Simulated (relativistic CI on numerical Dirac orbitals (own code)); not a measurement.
Calculated at this level of theory: Dirac-Coulomb-Breit CI, separate exchange-only KLI orbitals for each configuration, model QED (radiative potential, 1s self-energy scaled to tabulated hydrogen-like ionisation energies up to Z = 110 and extrapolated), unscaled Slater integrals (own radial code, finite nucleus).

CI space (outside the closed core [Ne]): 3s²3p⁶3d, 3s²3p⁵3d², 3s3p⁶3d², 3s²3p⁶4s, 3s²3p⁶4p, 3s²3p⁶4d, 3s²3p⁵3d4s, 3s²3p⁶4f, 3s²3p⁵3d4p, 3s²3p⁵3d4d, 3s²3p⁵3d4f, 3s²3p⁶5s, 3s3p⁶3d4s, 3s²3p⁶5p, 3s²3p⁶5d, 3s²3p⁶5f, 3s²3p⁶5g, 3s3p⁶3d4p, 3s3p⁶4s², 3s²3p⁵3d5s, 3p⁶3d²4p, 3p⁶3d³, 3p⁵3d⁴, 3p⁵3d³4s, 3p⁶3d²4s, 3p⁵3d²4s². Double excitations out of closed p, d and f shells are left out; levels of such configurations are missing from the list, as are those of other unlisted configurations, and high levels can miss mixing partners. These lack a partner that the ground configuration has and come out too high: 3s²3p⁵3d4p, 3s²3p⁵3d4d, 3s²3p⁵3d4f, 3s²3p⁵3d5s.

At this charge energies of transitions that change n are usually good to better than 1 %, and those within a shell (Δn = 0) to a few per cent.

Outline of the computed level scheme of Cn XCIV. Lowest level of each configuration: 3s²3p⁶3d ²D3/2 at 0.00 eV; 3s²3p⁵3d² ⁴D°3/2 at 443.41 eV; 3s3p⁶3d² ⁴F3/2 at 3781.14 eV.

Some strong electric-dipole decays among the lowest 45 levels: 3s3p⁶3d² ⁴P1/2 → 3s²3p⁵3d² ²P°3/2 (2.7e+14 s⁻¹); 3s²3p⁵3d² ²D°3/2 → 3s²3p⁶3d ²D3/2 (2.6e+14 s⁻¹); 3s3p⁶3d² ⁴F5/2 → 3s²3p⁵3d² ²G°7/2 (2.0e+14 s⁻¹); 3s²3p⁵3d² ²P°3/2 → 3s²3p⁶3d ²D5/2 (1.7e+14 s⁻¹); 3s²3p⁵3d² ²D°5/2 → 3s²3p⁶3d ²D5/2 (1.7e+14 s⁻¹); 3s²3p⁵3d² ²F°7/2 → 3s²3p⁶3d ²D5/2 (1.6e+14 s⁻¹); 3s²3p⁵3d² ²P°1/2 → 3s²3p⁶3d ²D3/2 (1.3e+14 s⁻¹); 3s3p⁶3d² ⁴F3/2 → 3s²3p⁵3d² ⁴D°3/2 (1.1e+14 s⁻¹).

LS names give the leading component of a level, which can be under half, so a name can repeat, a term be missing and a line seem to break the LS rules.

Timing: the run behind this needed 1.8 s of wall time on one thread of Arm Neoverse V1. The host was shared, so the time is rough.
